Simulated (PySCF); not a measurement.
## Radial density of Rn (radon, neutral)

UHF, [Xe] 4f14 5d10 6s1 6p6 7p1, 6s spin antiparallel (an excited configuration). All numbers are calculated (PySCF 2.14, the spin-free X2C one-electron Hamiltonian (Gaussian nucleus), in aug-cc-pwCVTZ-DK3 with one added diffuse shell each of s, d, f type (12s10p9d6f1g, 138 functions)).

| r (bohr) | 4πr²ρ (e/bohr) | 4πr²(ρα − ρβ) |
| --- | --- | --- |
| 0.0135 | 115.4 | -0.0040 |
| 0.0227 | 110.6 | -0.0074 |
| 0.0382 | 158.0 | -0.0271 |
| 0.0642 | 143.4 | 0.0067 |
| 0.108 | 146.6 | -0.0390 |
| 0.182 | 115.3 | 0.0010 |
| 0.306 | 107.1 | -0.0742 |
| 0.514 | 51.90 | -0.1330 |
| 0.865 | 27.74 | 0.0533 |
| 1.45 | 8.490 | -0.8113 |
| 2.45 | 3.382 | -0.3333 |
| 4.12 | 0.4138 | 0.1141 |
| 6.92 | 0.2358 | 0.2342 |
| 11.6 | 0.002552 | 0.0025 |

Densities and radii are taken from the X2C orbitals without a picture-change correction, which distorts them close to the nucleus.

Spin-orbit coupling, absent here, splits the open shell strongly. The outer electron is Rydberg-like, and this basis confines it to a smaller radius and binds it less than a complete one would. With the s spin flipped the determinant is a mixture of two multiplicities, not a spectroscopic state.
